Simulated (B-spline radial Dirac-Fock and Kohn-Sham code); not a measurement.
**Compton profile of Am⁹²⁺**

System: americium as Am⁹²⁺ in the configuration [He] 2s1.

Calculated with a B-spline atomic structure program, using the impulse approximation on Dirac-Fock densities. pz is in atomic units of momentum; subshell profiles are per electron, for a selection of subshells; open shells are spread over both j values by their weights.

| pz | J total | J 1s1/2 | J 2s1/2 |
| --- | --- | --- | --- |
| 0 | 0.03815 | 0.00701 | 0.0241 |
| 1.3 | 0.03805 | 0.00701 | 0.0240 |
| 1.8 | 0.03795 | 0.00701 | 0.0239 |
| 2.6 | 0.03773 | 0.00700 | 0.0237 |
| 3.7 | 0.03731 | 0.00699 | 0.0233 |
| 5.3 | 0.03645 | 0.00697 | 0.0225 |
| 7.7 | 0.03470 | 0.00691 | 0.0209 |
| 11 | 0.03161 | 0.00681 | 0.0180 |
| 16 | 0.02628 | 0.00659 | 0.0131 |
| 23 | 0.01947 | 0.00618 | 0.00711 |
| 33 | 0.01326 | 0.00546 | 0.00235 |
| 47 | 0.009391 | 0.00434 | 0.000717 |
| 67 | 0.006443 | 0.00291 | 0.000621 |
| 96 | 0.003505 | 0.00154 | 0.000419 |

J(0) = 0.03815. The 2s1/2 subshell gives the largest part, 63 %.

Mean momentum ⟨p⟩ by subshell (a.u.): 1s1/2 119, 2s1/2 44.3.
